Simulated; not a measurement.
Problem. Species: Md. Configuration: [Rn] 5f14 7s1 (not the ground configuration). Calculated with a radial shooting solver on a logarithmic mesh with Libxc functionals: scalar-relativistic Kohn-Sham, PBEsol, spin-polarised, spherical densities, finite nucleus; open shells are filled with parallel spins first (spin-orbit coupling, left out, can overturn this in heavy ions); Fermi nuclear charge, rms radius 5.89 fm (estimated from 0.836 A^(1/3) + 0.57 fm). Some entries of the table are withheld. Estimate them.

orbital,occ.,eigenvalue (hartree),<1/r> (bohr^-1),r(max) (bohr)
1s up,1,-5371.239,146.7,0.006778
1s down,1,-5371.239,146.7,0.006778
2s up,1,-1042.043,34.65,0.04155
2s down,1,-1042.043,34.65,0.04155
2p up,3,-833.7869,27.27,0.03660
2p down,3,-833.7868,27.27,0.03660
3s down,1,-270.4744,12.64,0.1185
3s up,1,-270.4741,12.64,0.1185
3p down,3,-213.8643,10.60,0.1237
3p up,3,-213.8640,10.60,0.1237
3d down,5,-171.6287,9.712,0.1016
3d up,5,-171.6285,9.712,0.1016
4s down,1,-72.25491,5.542,0.2627
4s up,1,-72.25481,5.541,0.2627
4p down,3,-53.83559,4.739,0.2855
4p up,3,-53.83554,4.739,0.2855
4d down,5,-37.74478,4.272,0.2879
4d up,5,-37.74472,4.272,0.2879
4f down,7,-21.57092,3.933,0.2457
4f up,7,-21.57074,3.933,0.2457
5s down,1,-16.46108,2.573,0.5331
5s up,1,-16.46031,2.573,0.5331
5p down,3,-10.52903,2.177,0.5982
5p up,3,-10.52807,2.177,0.5982
5d down,5,-4.99653,1.828,0.6662
5d up,5,-4.99556,1.828,0.6662
6s up,1,(1),(2),1.121
6s down,1,(3),(4),1.121
6p up,3,-0.79662,0.7956,1.388
6p down,3,-0.79303,0.7990,1.386
7s up,1,-0.12165,0.3025,3.364
5f up,7,-0.02359,1.200,0.8081
5f down,7,-0.02252,1.209,0.8078

Solution. 
(1) 6s up eigenvalue (hartree): -2.10266
(2) 6s up <1/r> (bohr^-1): 1.073
(3) 6s down eigenvalue (hartree): -2.10266
(4) 6s down <1/r> (bohr^-1): 1.074

The calculation behind this needed 0.83 s on one thread (processor not recorded).
